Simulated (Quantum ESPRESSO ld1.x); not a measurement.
Values are calculated unless marked as measured or tabulated.
All-electron atom: neutral mendelevium in [Rn] 5f13 7s2. Level of theory: non-relativistic Kohn-Sham, LDA (Slater exchange, Perdew-Zunger correlation), spin-polarised, spherical densities, point nucleus; open shells are filled with parallel spins first; relativity is left out, which matters for an element this heavy (ld1.x of Quantum ESPRESSO 7.5).

Normalised radial functions P(r) = r R(r), r in bohr:

```
   r/bohr * 7s up (the largest magnitude, 0.532, reaches the edge; | marks zero)
0.0009537                             *
  0.00113                             |*
 0.001327                             |*
 0.001557                             |*
 0.001845                             |*
 0.002165                             |*
 0.002541                             |*
 0.003012                             |*
 0.003535                             |*
  0.00419                             |*
 0.004917                             | *
  0.00577                             | *
 0.006839                             | *
 0.008026                             | *
 0.009418                             | *
  0.01116                             |*
   0.0131                             |*
  0.01537                             |*
  0.01822                             *
  0.02138                            *|
  0.02509                            *|
  0.02974                           * |
  0.03491                          *  |
  0.04096                          *  |
  0.04855                          *  |
  0.05698                           * |
  0.06686                             *
  0.07925                             |*
    0.093                             |  *
   0.1102                             |   *
   0.1294                             |  *
   0.1518                             | *
   0.1799                            *|
   0.2112                         *   |
   0.2478                        *    |
   0.2937                         *   |
   0.3447                            *|
   0.4045                             |  *
   0.4794                             |      *
   0.5626                             |      *
   0.6603                             |   *
   0.7826                           * |
   0.9184                     *       |
    1.078                 *           |
    1.277                 *           |
    1.499                     *       |
    1.759                            *|
    2.085                             |       *
    2.447                             |               *
      2.9                             |                      *
    3.404                             |                         *
    3.994                             |                          *
    4.735                             |                        *
    5.556                             |                   *
     6.52                             |              *
    7.728                             |        *
    9.069                             |    *
    10.64                             |  *
    12.61                             |*
     14.8                             *
```

7s up: eigenvalue -3.495 eV, 6 radial nodes at r = 0.0189, 0.0697, 0.169, 0.360, 0.749, 1.81 bohr, <r> = 4.51 bohr, 90 % of the charge inside 6.65 bohr.

Cost: the run behind this took 1.3 s of wall time on one thread (processor not recorded).
